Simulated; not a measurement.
Input:

Input:
```yaml
crystal:
  periodic: [false, false, false]
  atoms:
    - {symbol: Ta, position_ang: [0.00000000, 0.00000000, 0.00000000]}
basis:
  gaussian:
    orbitals: def2-TZVPD
hamiltonian:
  xc: {name: SVWN5}
total_charge: 1
magnetization: {spin_polarized: true, initial_magnetization: 4}
scf: {lower_state_search: full}
```

Q: Predict the final energy.

A: -56.41748 Eh (SVWN5/def2-TZVPD). The basis has 43 functions.
